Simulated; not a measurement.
Zr, configuration [Kr] 4d3.5 5s0.5 (fractional occupations, a model configuration). Method: scalar-relativistic Kohn-Sham, BLYP, spin-unpolarised, spherical densities, point nucleus; computed with a radial shooting solver on a logarithmic mesh with Libxc functionals.

Unscreened Slater integrals over Kohn-Sham orbitals (eV).

| integral | value |
|---|---|
| F0(4d,4d) | 9.5549 |
| F2(4d,4d) | 4.3994 |
| F4(4d,4d) | 2.7608 |
| F0(4d,5s) | 7.1469 |
| G2(4d,5s) | 2.1656 |
| F0(4d,4p) | 12.162 |
| F2(4d,4p) | 5.1521 |
| G1(4d,4p) | 6.0117 |
| G3(4d,4p) | 3.5905 |
| F0(4d,4s) | 12.522 |
| G2(4d,4s) | 3.9730 |
| F0(5s,5s) | 6.2113 |
| F0(5s,4p) | 7.9507 |
| G1(5s,4p) | 0.48570 |
| F0(5s,4s) | 8.0319 |
| G0(5s,4s) | 0.29301 |
| F0(4p,4p) | 17.759 |
| F2(4p,4p) | 9.2887 |
| F0(4p,4s) | 18.820 |
| G1(4p,4s) | 12.661 |
| F0(4s,4s) | 20.117 |

Derived for the open shells (J is the average intra-shell exchange parameter used in DFT+U). 4d: Racah B = F2/49 - 5 F4/441 = 0.05848 eV, C = 35 F4/441 = 0.2191 eV, C/B = 3.75, F4/F2 = 0.628, J = (F2 + F4)/14 = 0.5114 eV.

Timing: the run behind this took 0.16 s on one thread (processor not recorded).
